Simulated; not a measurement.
Total energies of Cu(C2H4)(SH) (C₂H₅CuS) from the program at PBE0-D4/def2-TZVP, gas phase (1 Eh = 27.2114 eV = 2625.5 kJ/mol). The reference geometry is relaxed at PBE0-D4/def2-SVP.

Cartesian coordinates in Å:
```
Cu 0.059 0.664 -0.540
C 0.285 -1.252 0.158
C 0.208 -0.384 1.217
H -0.596 -1.795 -0.200
H 1.251 -1.583 -0.239
H 1.109 0.007 1.702
H -0.738 -0.205 1.740
S -0.113 2.309 -1.899
H -1.465 2.239 -1.937
```

```
                 state                     geometry  energy (Eh)
      charge 0 singlet                    reference  -2117.52961
      charge 1 doublet                    reference  -2117.22776
      charge 1 doublet  relaxed at PBE0-D4/def2-SVP  -2117.23144
free Cu atom (doublet)                            –  -1640.24417
 free C atom (triplet)                            –    -37.80537
 free H atom (doublet)                            –     -0.50104
 free S atom (triplet)                            –   -397.97371
```

Question: Work out the vertical ionisation energy to the doublet.

Answer: E(charge 1 doublet) − E(charge 0 singlet) = -2117.22776 − (-2117.52961) = 0.30185 Eh = 8.21 eV. For comparison, −ε of the highest occupied level is 6.13 eV at this level, 2.08 eV less.

Question: How much does the charge 1 doublet relax, and what is the adiabatic ionisation energy?

Answer: Relaxation: -2117.22776 − (-2117.23144) = 0.00368 Eh = 0.10 eV. Adiabatic ionisation energy: 0.29817 Eh = 8.11 eV, without zero-point energy. 

Question: What is the binding energy per atom against free atoms?

Answer: Atoms: 1 × (-1640.24417) + 2 × (-37.80537) + 5 × (-0.50104) + 1 × (-397.97371) = -2116.33382 Eh. Binding: -2116.33382 − (-2117.52961) = 1.19579 Eh = 32.54 eV, or 3.62 eV for each of 9 atoms (no zero-point energy, no counterpoise term).

Run times: 3 timed runs behind this (PBE0-D4/def2-TZVP single point; inputs of 9 atoms) took 3.5 to 6.5 s of wall time each, on 4 threads of Arm Neoverse V1. Launch command: `dft run in.yaml --threads 4 --pin off --events-out ev --progress --plain --max-ram 3916MiB`. The hosts were shared with other jobs. The program was a development build.
